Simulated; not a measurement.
Values are calculated unless marked as measured or tabulated.
Kinetic energies: the exact non-interacting value of the Kohn-Sham orbitals and orbital-free approximations, as 100 (|E| - |E exact|)/|E exact|, negative where the magnitude is too small. Species: Sb4+ [Kr] 4d10 5s1; Ga+ [Ar] 3d10 4s2. Level of theory: non-relativistic Kohn-Sham, r2SCAN, spin-polarised, spherical densities, point nucleus; meta-GGA in the generalised Kohn-Sham scheme (a radial shooting solver on a logarithmic mesh with Libxc functionals). Every spin shell is full or empty, so the densities are truly spherical. Functionals are evaluated on that one density, not self-consistently.

functional          Sb4+      Ga+
exact (hartree)  6310.31  1923.34
Thomas-Fermi       -5.25    -6.24
von Weizsacker    -58.66   -51.16
TF + vW           +36.09   +42.60
TF + vW/5          +3.02    +3.53
APBEK              +0.14    +0.04
revAPBEK           +0.31    +0.27
Thakkar            -0.56    -0.51
LKT               +19.10   +23.11
DePristo-Kress     -0.08    -0.14

Time and hardware: of two timed runs behind this, the shorter took 0.25 s of wall time and the longer 0.28 s, on one thread (processor not recorded).
